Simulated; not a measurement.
Values are calculated unless marked as measured or tabulated.
All-electron atom: the rubidium ion Rb17+ in [Ar] 3d2.

Code: a radial shooting solver on a logarithmic mesh with Libxc functionals. Model: scalar-relativistic Kohn-Sham, SCAN, spin-polarised, spherical densities, finite nucleus; open shells are filled with parallel spins first (spin-orbit coupling, left out, can overturn this in heavy ions); meta-GGA in the generalised Kohn-Sham scheme; Fermi nuclear charge, rms radius 4.2036 fm.

Energy parts (hartree):
part                       energy
total                 -2830.61882
kinetic                2903.60101
electron-nucleus      -6372.53316
Hartree                 720.02009
exchange-correlation    -81.70675

Orbitals (lengths in bohr, moments of r in powers of bohr):
1s up: occ. 1; eigenvalue (hartree) -575.9778; <r> 0.04031; <r^4> 0.00001238; <r^2> 0.002189; <1/r> 37.87
1s down: occ. 1; eigenvalue (hartree) -575.9753; <r> 0.04031; <r^4> 0.00001238; <r^2> 0.002189; <1/r> 37.87
2s up: occ. 1; eigenvalue (hartree) -96.54719; <r> 0.1768; <r^4> 0.002328; <r^2> 0.03682; <1/r> 8.487
2s down: occ. 1; eigenvalue (hartree) -96.33709; <r> 0.1765; <r^4> 0.002313; <r^2> 0.03670; <1/r> 8.501
2p up: occ. 3; eigenvalue (hartree) -88.07529; <r> 0.1543; <r^4> 0.001678; <r^2> 0.02908; <1/r> 8.266
2p down: occ. 3; eigenvalue (hartree) -87.92122; <r> 0.1540; <r^4> 0.001663; <r^2> 0.02896; <1/r> 8.279
3s up: occ. 1; eigenvalue (hartree) -30.06701; <r> 0.4647; <r^4> 0.08989; <r^2> 0.2458; <1/r> 3.124
3s down: occ. 1; eigenvalue (hartree) -29.81525; <r> 0.4664; <r^4> 0.09123; <r^2> 0.2475; <1/r> 3.106
3p up: occ. 3; eigenvalue (hartree) -27.27888; <r> 0.4592; <r^4> 0.09151; <r^2> 0.2432; <1/r> 3.006
3p down: occ. 3; eigenvalue (hartree) -27.01759; <r> 0.4612; <r^4> 0.09309; <r^2> 0.2453; <1/r> 2.987
3d up: occ. 2; eigenvalue (hartree) -23.07510; <r> 0.4228; <r^4> 0.07566; <r^2> 0.2089; <1/r> 2.835

The highest occupied level is 3d up at -627.91 eV. The density falls to 0.001 e/bohr^3 at r = 1.30 bohr. Summed over all electrons, <r^2> = 2.629 bohr^2, which gives a Langevin (diamagnetic) susceptibility term of -2.08 x 10^-6 cm^3/mol. For comparison, the ionisation energy in NIST's Atomic Spectra Database is 654 eV (theoretical). In exact Kohn-Sham theory the highest level is minus the ionisation energy, but local and semilocal functionals leave it too shallow, through self-interaction and a potential that decays too fast; potentials with the right tail come closer. The electron density at the nucleus is 5.588e+04 e/bohr^3 (large components only). The spin density at the nucleus is -1.963 e/bohr^3 (1s -0.246, 2s -9.251, 3s 7.535). Spin moment in Bohr magnetons: 2.

Empty levels of this run are not shown, since the potential may be unsettled where no density lies.

Time and hardware: the run behind this took 0.18 s on one thread (processor not recorded).
